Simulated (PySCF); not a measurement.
PBE against CAM-B3LYP for molecules with a metal or metalloid centre: HOMO–LUMO gap of the Kohn–Sham levels.

Values in eV, from PySCF. Where two bases are given, the first is that of PBE. CAM-B3LYP is a level with its own limits.

```csv
system,basis,PBE,CAM-B3LYP,PBE − CAM-B3LYP
Ge(H)(Cl)(Vi)2 singlet,def2-TZVP,5.05,9.64,-4.59
B(H)(OH)(OtBu) singlet,def2-SVP,7.17,12.21,-5.03
Si(F)(Br)(Et)2 singlet,def2-SVP,6.85,11.46,-4.61
[SiH3][SiH2][SiH2][SiH2][SiH3] singlet,def2-SVP,5.12,9.18,-4.06
[SiH3]OCCO[SiH3] singlet,def2-TZVP,5.87,10.67,-4.80
BCC[Si](C)(C)C singlet,def2-SVP,4.02,8.86,-4.83
C[Si](C)(C)[SiH2]c1cccs1 singlet,def2-SVP,4.27,8.45,-4.18
N[SiH2][SiH2]O[SiH3] singlet,def2-TZVP,4.32,8.96,-4.64
CC(=O)[SiH2][SiH2]C(C)=O singlet,def2-SVP,3.01,8.14,-5.14
BCCO[SiH3] singlet,def2-TZVP,4.36,9.37,-5.00
O=C(O)[SiH2]B(O)O singlet,def2-TZVP,4.52,9.58,-5.06
B[SiH2][SiH2]c1cccs1 singlet,def2-SVP,2.50,6.81,-4.31
C=C[SiH2]Cl singlet,def2-TZVP,5.35,9.99,-4.64
C[Si](C)(C)/C=C\Br singlet,def2-SVP,4.69,9.25,-4.56
```

The mean difference from CAM-B3LYP is -4.68 eV (median -4.64) and the mean absolute one 4.68 eV (median 4.64); PBE lies above in 0 and below in 14 of 14 cases. It is closest for [SiH3][SiH2][SiH2][SiH2][SiH3] singlet (-4.06), C[Si](C)(C)[SiH2]c1cccs1 singlet (-4.18), B[SiH2][SiH2]c1cccs1 singlet (-4.31) and furthest off for CC(=O)[SiH2][SiH2]C(C)=O singlet (-5.14), O=C(O)[SiH2]B(O)O singlet (-5.06), B(H)(OH)(OtBu) singlet (-5.03).
